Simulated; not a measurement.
Consider the ligand exchange at the Nb–Cl bond: `[CH3][Nb](=[NH])([F])[Cl]` + NH₃ → `[CH3][Nb](=[NH])([NH2])[F]` + HCl.

Program: an electronic-structure code. Geometries: PBE0-D4/def2-TZVP. ΔE: electronic, gas phase. CBS: MP2 limit from def2 TZ/QZ plus the TZ coupled-cluster correction, frozen cores. This one scheme is used for every species. DFT in def2-TZVPP. HSE06 is defined as in plane-wave codes. def2 core potentials past Kr. For Nb outer-core shells are correlated without core-valence functions, which leaves a few kJ/mol of doubt a bond. One conformer a species, not always the lowest.

Question: Is it downhill or uphill in electronic energy at CCSD(T)/CBS, and by how much? (Best estimate.)

Answer: The calculation gave: Uphill: ΔE = +18.0 kcal/mol.

Question: What do these levels give: BLYP-D4, r2SCAN0-D4, HSE06-D4, BHLYP-D4, MP2/def2-SVP, CCSD(T)/def2-TZVPP? (Best estimate.)

Answer: the program gave: BLYP-D4 17.5, r2SCAN0-D4 19.4, HSE06-D4 18.7, BHLYP-D4 19.1, MP2/def2-SVP 17.7, CCSD(T)/def2-TZVPP 17.6 kcal/mol.

Largest T1 diagnostic among the species: 0.020, so the coupled-cluster value is less sure than usual.

At CCSD(T), def2-SVP lies −1.9 kcal/mol from the extrapolated value and def2-TZVPP −0.5 kcal/mol. Leaving LDA and LC-ωPBE aside and taking each functional with its dispersion term where it has one, the values, not all of them listed here, spread over 2.7 kcal/mol, from CAM-B3LYP-D4 to B97M-V. LDA lies −1.7 kcal/mol from PBE without D4.

Wall times of runs on species here (2 to 11 atoms): LC-wPBE/def2-TZVPP single point, 0.75 s on 2 threads; CAM-B3LYP-D4/def2-TZVPP single point (4 runs), 0.25 to 7 s each on 2 to 4 threads; B97M-V/def2-TZVPP single point (4 runs), 0.7 to 19 s each on 2 to 4 threads; CCSD(T)/def2-TZVPP single point (4 runs), 0.25 s to 8.3 min each on 2 to 4 threads. They ran on AMD EPYC 7R13 or Arm Neoverse V1 (where recorded). Some hosts were shared with other jobs. The program was a development build.
